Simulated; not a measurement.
Cf+, configuration [Rn] 5f10 7s1 (the NIST ground configuration). Calculated with a radial shooting solver on a logarithmic mesh with Libxc functionals: Dirac Kohn-Sham, LDA (Slater exchange, Perdew-Wang correlation), spin-unpolarised, spherical densities, finite nucleus; open shells fill j = l - 1/2 first; Fermi nuclear charge, rms radius 5.84 fm (estimated from 0.836 A^(1/3) + 0.57 fm).

Spin-orbit splittings of the eigenvalues, e(l+1/2) - e(l-1/2), with zeta = 2 splitting/(2l+1) and mean radii in bohr:

shell  occ.  splitting (eV)  zeta (eV)  <r> j=l-1/2  <r> j=l+1/2
2p        6            5260       3507      0.04102      0.05209
3p        6            1232      821.2       0.1250       0.1448
3d       10           240.6      96.22       0.1244       0.1301
4p        6           331.5      221.0       0.2859       0.3242
4d       10           59.53      23.81       0.3184       0.3295
4f       14           16.32      4.662       0.3132       0.3185
5p        6           84.78      56.52       0.6084       0.6897
5d       10           12.58      5.034       0.7582       0.7864
5f       10           1.614     0.4612        1.178        1.228
6p        6           12.97      8.647        1.460        1.739

Run time: the calculation behind this took 0.33 s of wall time on one thread (processor not recorded).
